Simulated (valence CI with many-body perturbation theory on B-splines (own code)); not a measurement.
**Which ion has this spectrum?**

A relativistic CI+MBPT calculation for an atom or ion with 72 electrons gives these levels (cm⁻¹):

| J | Parity | E | g |
| --- | --- | --- | --- |
| 0 | even | 0 |  |
| 1 | even | 122565 | 1.50 |
| 4 | even | 149356 | 1.07 |
| 2 | even | 152883 | 1.21 |
| 3 | even | 159631 | 1.12 |
| 0 | even | 264073 |  |
| 2 | even | 264825 | 1.29 |
| 4 | even | 271415 | 1.15 |
| 3 | even | 273447 | 1.18 |
| 5 | even | 283633 | 1.09 |
| 1 | even | 291017 | 1.07 |
| 6 | even | 291518 | 1.07 |
| 3 | even | 298337 | 1.07 |
| 4 | even | 301008 | 1.04 |

The energies are calculated, and their last digits are not significant.

Which is it?
A. No30+
B. Es27+
C. Bk25+
D. Cm24+

B. Es27+, ground level (5d3/2^4) J=0.

The calculation behind this took 2.3 min of wall time on one thread of Intel Xeon Platinum 8559C (Emerald Rapids). The host was shared with other jobs.
